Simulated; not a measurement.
The numbers below are computed, except where a source is named.
The mendelevium ion Md2+, configuration [Xe] 4f14 5d10 5f13 6p6 6f2 (not the ground configuration).

Code: a radial shooting solver on a logarithmic mesh with Libxc functionals. Model: Dirac Kohn-Sham, PBE, spin-unpolarised, spherical densities, finite nucleus; open shells are shared between the two j in proportion to 2j + 1; Fermi nuclear charge, rms radius 5.89 fm (estimated from 0.836 A^(1/3) + 0.57 fm).

Energy parts (eV):
total: -974292.67
kinetic: 1262895.07
electron-nucleus: -2577129.90
Hartree: 355471.63
exchange-correlation: -15529.48

Orbitals (lengths in bohr, moments of r in powers of bohr; r(max) is where P^2 peaks):
| orbital | occ. | eigenvalue (eV) | <r> | r(max) | <r^2> |
|---|---|---|---|---|---|
| 1s1/2 | 2 | -145799.5 | 0.01181 | 0.006779 | 0.0001990 |
| 2s1/2 | 2 | -28274.23 | 0.04866 | 0.04183 | 0.002882 |
| 2p1/2 | 2 | -27401.32 | 0.03877 | 0.02891 | 0.001934 |
| 2p3/2 | 4 | -21242.77 | 0.05031 | 0.03909 | 0.003088 |
| 3s1/2 | 2 | -7365.080 | 0.1274 | 0.1188 | 0.01874 |
| 3p1/2 | 2 | -6954.874 | 0.1188 | 0.1092 | 0.01663 |
| 3p3/2 | 4 | -5501.599 | 0.1394 | 0.1292 | 0.02264 |
| 3d3/2 | 4 | -4855.909 | 0.1195 | 0.09855 | 0.01678 |
| 3d5/2 | 6 | -4578.862 | 0.1255 | 0.1037 | 0.01835 |
| 4s1/2 | 2 | -1996.308 | 0.2746 | 0.2633 | 0.08529 |
| 4p1/2 | 2 | -1803.853 | 0.2712 | 0.2583 | 0.08393 |
| 4p3/2 | 4 | -1407.621 | 0.3103 | 0.2959 | 0.1094 |
| 4d3/2 | 4 | -1103.986 | 0.3037 | 0.2824 | 0.1062 |
| 4d5/2 | 6 | -1034.044 | 0.3148 | 0.2927 | 0.1139 |
| 4f5/2 | 6 | -633.8578 | 0.2971 | 0.2438 | 0.1025 |
| 4f7/2 | 8 | -614.3163 | 0.3024 | 0.2482 | 0.1060 |
| 5s1/2 | 2 | -484.7612 | 0.5570 | 0.5346 | 0.3471 |
| 5p1/2 | 2 | -404.5682 | 0.5728 | 0.5447 | 0.3687 |
| 5p3/2 | 4 | -301.2405 | 0.6548 | 0.6193 | 0.4814 |
| 5d3/2 | 4 | -183.8645 | 0.7138 | 0.6541 | 0.5786 |
| 5d5/2 | 6 | -168.6310 | 0.7415 | 0.6772 | 0.6244 |
| 6s1/2 | 0 | -93.8608 | 1.211 | 1.115 | 1.635 |
| 6p1/2 | 2 | -69.1689 | 1.329 | 1.199 | 1.979 |
| 6p3/2 | 4 | -51.7897 | 1.562 | 1.401 | 2.731 |
| 5f5/2 | 5.57143 | -39.4454 | 1.006 | 0.7937 | 1.211 |
| 5f7/2 | 7.42857 | -37.1475 | 1.034 | 0.8102 | 1.283 |
| 6d3/2 | 0 | -24.3206 | 2.105 | 1.782 | 5.046 |
| 6d5/2 | 0 | -22.9012 | 2.203 | 1.863 | 5.526 |
| 7p1/2 | 0 | -17.6550 | 3.304 | 2.964 | 12.18 |
| 7p3/2 | 0 | -15.0152 | 3.803 | 3.512 | 16.06 |
| 6f5/2 | 0.857143 | -7.4048 | 4.876 | 4.357 | 26.73 |
| 6f7/2 | 1.14286 | -7.3506 | 4.923 | 4.404 | 27.22 |

The highest occupied level is 6f7/2 at -7.351 eV. The configuration is held as typed, so some empty levels lie below it. The electron density at the nucleus is 1.327e+07 e/bohr^3. Summed over all electrons, <r^2> = 98.31 bohr^2, which gives a Langevin (diamagnetic) susceptibility term of -77.9 x 10^-6 cm^3/mol.

The run behind this took 0.23 s of wall time on one thread (processor not recorded).
